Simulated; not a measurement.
Harmonic frequencies (cm⁻¹) at PBE0-D4/def2-TZVP from the program: 77, 192, 392, 413, 574, 679, 718, 725, 766, 1059, 1250, 1281, 1470, 1939, 1954, 1957, 3057, 3120.

Problem. Which molecule is it?
A. `[F][Ge]1([F])[CH2][O]1`
B. `CB1C=C1`
C. `F[CH2][SnH3]`
D. `[CH3][SnH2][F]`

Solution. C.

Wall-clock times of runs on species here: PBE0-D4/def2-TZVP vibrational analysis (4 runs), 65 s to 1.7 min each. They ran on 2 to 4 threads of Intel Xeon Platinum 8375C or Intel Xeon Platinum 8488C (where recorded). Some shared hosts; development build.
